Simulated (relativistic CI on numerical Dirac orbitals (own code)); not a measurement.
**Sensitivity of the levels of Mc XXXVII to α and to the nuclear radius**

These numbers are calculated, not measured: Dirac-Coulomb-Breit CI, KLI orbitals optimised for each configuration, derivatives by finite differences, unscaled Slater integrals, QED left out (own radial code, finite nucleus).

Configuration list (outside the closed core [Xe] 4f14): 5d¹⁰5f, 5d¹⁰6s, 5d⁹5f², 5d¹⁰6p, 5d⁹6s², 5d⁹5f6s, 5d¹⁰6d, 5d⁹6s6p. Levels of other configurations are missing.

With x = (α/α₀)² − 1 an excitation energy changes as ω = ω₀ + qx; K = 2q/ω₀ is the relative enhancement. Terms are leading LS components, so labels can repeat. The field-shift factor is F = δν/δ⟨r²⟩ for the transition from the lowest level.

Lowest level 5d¹⁰5f ²F°5/2.

| Level | ω₀ (cm⁻¹) | q (cm⁻¹) | K | F (GHz/fm²) |
| --- | --- | --- | --- | --- |
| 5d¹⁰5f ²F°7/2 | 89196 | 75220 | 1.69 | 64.9 |
| 5d¹⁰6s ²S1/2 | 279968 | -2.147e+06 | -15.3 | 17600 |
| 5d¹⁰6p ²P°1/2 | 734036 | -2.039e+06 | -5.55 | 4670 |
| 5d¹⁰6p ²P°3/2 | 1653081 | -365500 | -0.442 | 601 |
| 5d⁹5f² ⁴F5/2 | 1693250 | -7286 | -0.00861 | 384 |
| 5d⁹5f² ⁴F3/2 | 1694630 | -2066 | -0.00244 | 386 |
| 5d⁹5f² ⁴G7/2 | 1711682 | -5550 | -0.00649 | 387 |
| 5d⁹5f² ²K13/2 | 1727151 | -10380 | -0.012 | 386 |
| 5d⁹5f² ⁴H9/2 | 1733565 | -8529 | -0.00984 | 388 |
| 5d⁹5f² ⁴G5/2 | 1734316 | -5188 | -0.00598 | 393 |
| 5d⁹5f² ⁴I11/2 | 1744274 | -9431 | -0.0108 | 389 |
| 5d⁹5f² ⁴D3/2 | 1751586 | -2385 | -0.00272 | 394 |
| 5d⁹5f² ⁴G7/2 | 1756519 | -5959 | -0.00678 | 393 |

At this charge transitions that keep the count of f electrons are usually good to a few per cent. Terms inside the open d or f shell come out 10 to 20 % too wide with unscaled integrals. Levels that differ in their count of f electrons can be misplaced by several ten thousand cm⁻¹, since the correlation energy of f electrons is missing or only estimated; rates across such gaps can be off by orders of magnitude.
